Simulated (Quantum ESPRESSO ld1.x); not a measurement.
Input file for ld1.x (Quantum ESPRESSO 7.5):

```
 &input
    atom='Lr',
    iswitch=1,
    rel=1,
    lsd=1,
    dft='PW',
    config='[Kr] 4d2',
    verbosity='high',
    prefix='ld1',
    max_out_wfc=37,
    file_charge='ld1.rho',
 /
```

It prints:

```
     Program LD1 v.7.5 starts

     --------------------------- All-electron run ----------------------------

     scalar relativistic calculation

     atomic number is103.00
     dft =PW   lsd =1 sic =0 latt =0  beta=0.20 tr2=1.0E-14
     Exchange-correlation= PW
                           (   1   4   0   0   0   0   0)
     mesh =2155 r(mesh) =  99.21319 a.u. xmin = -8.00 dx = 0.00800
     1 Ry =  13.60569312 eV, c = 137.03599908

     n l     nl                  e(Ry)          e(Ha)          e(eV)
     1 0     1S 1( 1.00)  -11630.994362162   -5815.497181081-158247.7400069
     2 0     2S 1( 1.00)   -2511.866279286   -1255.933139643 -34175.6817620
     2 1     2P 1( 3.00)   -2044.660029762   -1022.330014881 -27819.0169058
     3 0     3S 1( 1.00)    -862.469130568    -431.234565284 -11734.4903186
     3 1     3P 1( 3.00)    -734.721364481    -367.360682240  -9996.3934160
     4 0     4S 1( 1.00)    -408.314378588    -204.157189294  -5555.4001328
     4 1     4P 1( 3.00)    -361.583208339    -180.791604170  -4919.5901711
     3 2     3D 1( 5.00)    -647.515036522    -323.757518261  -8809.8908794
     4 2     4D 1( 2.00)    -326.911596625    -163.455798312  -4447.8588620
     1 0     1S 2( 1.00)  -11630.982376797   -5815.491188399-158247.5769377
     2 0     2S 2( 1.00)   -2511.607073020   -1255.803536510 -34172.1550811
     2 1     2P 2( 3.00)   -2044.421077211   -1022.210538605 -27815.7657907
     3 0     3S 2( 1.00)    -862.282872866    -431.141436433 -11731.9561534
     3 1     3P 2( 3.00)    -734.517017718    -367.258508859  -9993.6131367
     4 0     4S 2( 1.00)    -407.652958688    -203.826479344  -5546.4010566
     4 1     4P 2( 3.00)    -360.930265289    -180.465132644  -4910.7064283
     3 2     3D 2( 5.00)    -647.259576776    -323.629788388  -8806.4151725
     4 2     4D 2( 0.00)    -326.255056127    -163.127528064  -4438.9261735

     final scf error:  7.0E-15 reached in  24 iterations

     Etot =  -67835.346171 Ry,  -33917.673086 Ha, -922946.902895 eV
     Total magnetization:    2.00 Bohr mag.

     Ekin =   86706.502971 Ry,   43353.251485 Ha, 1179702.071186 eV
     Encl = -165047.798985 Ry,  -82523.899493 Ha,-2245589.703622 eV
     Eh   =   11301.495777 Ry,    5650.747888 Ha,  153764.683368 eV
     Exc  =    -795.545933 Ry,    -397.772966 Ha,  -10823.953826 eV

     normalization and overlap integrals

     s(1S/1S) =  1.000000  <r> =   0.0114  <r2> =    0.0002  r(max) =   0.0065
     s(1S/2S) = -0.072850
     s(1S/3S) = -0.031783
     s(1S/4S) = -0.017819
     s(2S/2S) =  1.000000  <r> =   0.0477  <r2> =    0.0027  r(max) =   0.0400
     s(2S/3S) = -0.021515
     s(2S/4S) = -0.011406
     s(2P/2P) =  1.000000  <r> =   0.0463  <r2> =    0.0026  r(max) =   0.0358
     s(2P/3P) = -0.015551
     s(2P/4P) = -0.008092
     s(3S/3S) =  1.000000  <r> =   0.1225  <r2> =    0.0172  r(max) =   0.1141
     s(3S/4S) = -0.008671
     s(3P/3P) =  1.000000  <r> =   0.1290  <r2> =    0.0193  r(max) =   0.1197
     s(3P/4P) = -0.007117
     s(4S/4S) =  1.000000  <r> =   0.2454  <r2> =    0.0679  r(max) =   0.2420
     s(4P/4P) =  1.000000  <r> =   0.2620  <r2> =    0.0778  r(max) =   0.2601
     s(3D/3D) =  1.000000  <r> =   0.1176  <r2> =    0.0161  r(max) =   0.0980
     s(3D/4D) = -0.005338
     s(4D/4D) =  1.000000  <r> =   0.2599  <r2> =    0.0773  r(max) =   0.2560
     s(1S/1S) =  1.000000  <r> =   0.0114  <r2> =    0.0002  r(max) =   0.0065
     s(1S/2S) = -0.072853
     s(1S/3S) = -0.031784
     s(1S/4S) = -0.017820
     s(2S/2S) =  1.000000  <r> =   0.0477  <r2> =    0.0027  r(max) =   0.0400
     s(2S/3S) = -0.021517
     s(2S/4S) = -0.011407
     s(2P/2P) =  1.000000  <r> =   0.0463  <r2> =    0.0026  r(max) =   0.0358
     s(2P/3P) = -0.015554
     s(2P/4P) = -0.008088
     s(3S/3S) =  1.000000  <r> =   0.1225  <r2> =    0.0172  r(max) =   0.1141
     s(3S/4S) = -0.008672
     s(3P/3P) =  1.000000  <r> =   0.1290  <r2> =    0.0193  r(max) =   0.1197
     s(3P/4P) = -0.007116
     s(4S/4S) =  1.000000  <r> =   0.2454  <r2> =    0.0679  r(max) =   0.2420
     s(4P/4P) =  1.000000  <r> =   0.2620  <r2> =    0.0778  r(max) =   0.2601
     s(3D/3D) =  1.000000  <r> =   0.1176  <r2> =    0.0161  r(max) =   0.0980
     s(3D/4D) = -0.005336
     s(4D/4D) =  1.000000  <r> =   0.2599  <r2> =    0.0773  r(max) =   0.2560

     ------------------------ End of All-electron run ------------------------
```

Run on one thread of a shared host, so times are rough (Intel(R) Xeon(R) Processor @ 2.60GHz): 0.55 s of CPU time, 1.4 s wall, 24 iterations on 2155 mesh points.
